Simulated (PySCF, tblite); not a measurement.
Isomers of C6H12O. Level: GFN2-xTB in tblite, geometry and Hessian alike; calculated harmonic values, unscaled, isolated species. Errors from tens to a few hundred cm⁻¹ against measured bands are possible. One conformer each.

Electronic energies: PBE0/pcSseg-1 single points on the GFN2-xTB geometries (PySCF, gas phase).

```
        SMILES  electronic energy, lowest = 0 (kcal/mol)
     COC1CCCC1                                      15.2
     OC1CCCCC1                                       0.0
C=CO[C@H](C)CC                                      25.1
    C=C(CO)CCC                                      24.7
 C[C@H]1CCCOC1                                       7.5
  C=C(OC)C(C)C                                      24.9
  CCC(=O)C(C)C                                       2.4
```

Question: How do GFN2-xTB zero-point energies change the relative energies?

Answer: 
| SMILES | ZPE (kcal/mol) | of it from modes above 1550 cm⁻¹ | electronic (kcal/mol) | with ZPE, lowest = 0 (kcal/mol) | lowest mode (cm⁻¹) | rings |
| --- | --- | --- | --- | --- | --- | --- |
| OC1CCCCC1 | 107.8 | 51.8 | 0.0 | 0.6 | 151 | 1 |
| CCC(=O)C(C)C | 104.8 | 54.3 | 2.4 | 0.0 | 34 | 0 |
| C[C@H]1CCCOC1 | 107.3 | 50.9 | 7.5 | 7.7 | 149 | 1 |
| COC1CCCC1 | 106.8 | 51.0 | 15.2 | 14.8 | 45 | 1 |
| C=C(CO)CCC | 104.7 | 54.8 | 24.7 | 22.3 | 52 | 0 |
| C=C(OC)C(C)C | 104.4 | 54.4 | 24.9 | 22.3 | 49 | 0 |
| C=CO[C@H](C)CC | 104.6 | 54.5 | 25.1 | 22.6 | 82 | 0 |

The zero-point energies span 3.4 kcal/mol, from `C=C(OC)C(C)C` to `OC1CCCCC1`. With it `CCC(=O)C(C)C` becomes the lowest.

Question: And how do the electronic energies of GFN2-xTB itself compare?

Answer: `OC1CCCCC1` 0.0; `CCC(=O)C(C)C` 14.7; `C[C@H]1CCCOC1` 2.6; `COC1CCCC1` 7.6; `C=C(CO)CCC` 33.3; `C=C(OC)C(C)C` 26.5; `C=CO[C@H](C)CC` 27.8 kcal/mol, lowest = 0. Against the energies above, taken from the same isomer `OC1CCCCC1`, the largest difference is 12.3 kcal/mol.

Question: What do entropy and thermal enthalpy add at 298.15 K and 1 bar (rigid rotor, harmonic oscillator, one conformer each)?

Answer: 
```json
{"SMILES": "OC1CCCCC1", "point group": "Cs", "symmetry number": "1", "S (cal/(mol K))": "80.3", "H − H(0) (kcal/mol)": "4.89", "ZPE + H − H(0) − TS (kcal/mol)": "88.7"}
{"SMILES": "CCC(=O)C(C)C", "point group": "C1", "symmetry number": "1", "S (cal/(mol K))": "94.0", "H − H(0) (kcal/mol)": "6.43", "ZPE + H − H(0) − TS (kcal/mol)": "83.2"}
{"SMILES": "C[C@H]1CCCOC1", "point group": "C1", "symmetry number": "1", "S (cal/(mol K))": "80.8", "H − H(0) (kcal/mol)": "4.95", "ZPE + H − H(0) − TS (kcal/mol)": "88.2"}
{"SMILES": "COC1CCCC1", "point group": "C1", "symmetry number": "1", "S (cal/(mol K))": "85.4", "H − H(0) (kcal/mol)": "5.29", "ZPE + H − H(0) − TS (kcal/mol)": "86.6"}
{"SMILES": "C=C(CO)CCC", "point group": "C1", "symmetry number": "1", "S (cal/(mol K))": "92.6", "H − H(0) (kcal/mol)": "6.22", "ZPE + H − H(0) − TS (kcal/mol)": "83.3"}
{"SMILES": "C=C(OC)C(C)C", "point group": "Cs", "symmetry number": "1", "S (cal/(mol K))": "91.3", "H − H(0) (kcal/mol)": "6.26", "ZPE + H − H(0) − TS (kcal/mol)": "83.5"}
{"SMILES": "C=CO[C@H](C)CC", "point group": "C1", "symmetry number": "1", "S (cal/(mol K))": "90.5", "H − H(0) (kcal/mol)": "6.16", "ZPE + H − H(0) − TS (kcal/mol)": "83.8"}
```

Wall-clock times with 19 atoms in the input, where recorded: PBE0/pcSseg-1 NMR shielding in PySCF (7 runs), 19 to 53 s each. They ran on one thread of Arm Neoverse V2 (where recorded). Some hosts were shared with other jobs, which can slow a run.
